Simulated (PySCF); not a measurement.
Gas-phase reaction: 2 Sn(OH)2 + 3 F2 → 2 SnHF3 + H2O + O3

Computed with PySCF and rigid-rotor harmonic-oscillator thermochemistry at 1 bar. † marks an energy on the PBE0/def2-TZVP geometry and frequencies. MP2 and CCSD(T) freeze the core. All species are closed-shell singlets. Sn: scalar-relativistic def2 core potential, no spin-orbit coupling. Sn(OH)2, SnHF3: computed as isolated molecules; such fragments, hydroxides, amides, oligomers or adducts are transient or little studied in the gas. MP2 isn't extrapolated to the basis-set limit; its ΔH°(298 K) is -1006.2 kJ in def2-SVP and -954.6 kJ in def2-TZVPP. CCSD(T) isn't extrapolated to the basis-set limit; its ΔH°(298 K) is -892.7 kJ in def2-SVP and -885.5 kJ in def2-TZVPP. The harmonic model lacks anharmonicity and excited electronic states, which grow with temperature; levels with a mode under 35 cm⁻¹ are left out. Strong static correlation: O3. Internal rotation in Sn(OH)2 is treated as a harmonic vibration of one conformer, which makes the entropy rough. Warning, large T1 diagnostic: O3 (CCSD(T)/def2-SVP†, CCSD(T)/def2-TZVPP†).

```json
[
 {"level": "BLYP/def2-TZVP†", "ΔE electronic, kJ": "-813", "ΔH°(298 K), kJ": "-825", "ΔS°(298 K), J/K": "-145", "ΔG°(800 K), kJ": "-709"},
 {"level": "CCSD(T)/def2-SVP†", "ΔE electronic, kJ": "-881", "ΔH°(298 K), kJ": "-893", "ΔS°(298 K), J/K": "-145", "ΔG°(800 K), kJ": "-776"},
 {"level": "CCSD(T)/def2-TZVPP†", "ΔE electronic, kJ": "-873", "ΔH°(298 K), kJ": "-886", "ΔS°(298 K), J/K": "-145", "ΔG°(800 K), kJ": "-769"},
 {"level": "HF/def2-TZVP†", "ΔE electronic, kJ": "-891", "ΔH°(298 K), kJ": "-903", "ΔS°(298 K), J/K": "-145", "ΔG°(800 K), kJ": "-787"},
 {"level": "MP2/def2-TZVPP†", "ΔE electronic, kJ": "-942", "ΔH°(298 K), kJ": "-955", "ΔS°(298 K), J/K": "-145", "ΔG°(800 K), kJ": "-838"},
 {"level": "PBE0/def2-SVP†", "ΔE electronic, kJ": "-827", "ΔH°(298 K), kJ": "-839", "ΔS°(298 K), J/K": "-145", "ΔG°(800 K), kJ": "-723"},
 {"level": "ωB97X-V/def2-TZVP†", "ΔE electronic, kJ": "-892", "ΔH°(298 K), kJ": "-904", "ΔS°(298 K), J/K": "-145", "ΔG°(800 K), kJ": "-788"}
]
```
ΔH° is lowest at MP2/def2-TZVPP† and highest at BLYP/def2-TZVP†. No reference value is set beside these.
